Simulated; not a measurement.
Reactions of `CC(=O)OBCl`.

Calculated with an electronic-structure code (gas phase, PBE0-D4/def2-TZVP geometries, no zero-point term in ΔE). CBS: MP2 limit from def2 TZ/QZ plus the TZ coupled-cluster correction, frozen cores. This one scheme is used for every species. Functionals use def2-TZVPP. For Ge, Se outer-core shells are correlated without core-valence functions, which leaves a few kJ/mol of doubt a bond. Scalar relativity is left out up to krypton. One conformer a species, not always the lowest.

```tsv
reaction	B2PLYP (kJ/mol)	HF/CBS(def2) (kJ/mol)	ωB97X-V (kJ/mol)	CCSD(T)/CBS(def2) (kJ/mol)
`CC(=O)OBCl` + H₂O → `OBCl` + acetic acid	-44	-42	-44	-37
`CC(=O)OBCl` + `CCB(C)O` → `CCB(O)BCl` + `COC(C)=O`	227	229	219	223
`CC(=O)OBCl` + `CC[SiH2]N` → `N[SiH2]CBCl` + `COC(C)=O`	110	117	105	109
`CC(=O)OBCl` + `CCC(=O)OC` → `CB(Cl)OC(C)=O` + `CCC(=O)O`	-90	-81	-92	-95
`CC(=O)OBCl` + `[CH3][GeH]([SiH3])[Cl]` → `[SiH3][GeH]([Cl])[BH]Cl` + `COC(C)=O`	191	199	185	187
`CC(=O)OBCl` + `O[SiH]` → `BOC(C)=O` + `O[Si]Cl`	-70	-69	-67	-68
`CC(=O)OBCl` + H₂S → `SBCl` + acetic acid	21	38	21	21
`CC(=O)OBCl` + `C=C(C)F` → `C=C(F)BCl` + `COC(C)=O`	145	151	144	146
`CC(=O)OBCl` + H–F → `CC(=O)F` + `OBCl`	-23	-22	-23	-13
`CC(=O)OBCl` + H₂Se → `CC(=O)[SeH]` + `OBCl`	-5	23	5	-6
```

Largest T1 diagnostic: 0.016, for `O[SiH]`.

Wall times of runs on species here: PBE0-D4/def2-TZVP vibrational analysis (22 runs), 0.8 s to 3.1 min each. They ran on 2 to 4 threads of various AMD EPYC, Arm Neoverse and Intel Xeon processors (where recorded), plus one NVIDIA H100 GPU for one of the runs. Some shared hosts and GPUs; development build.
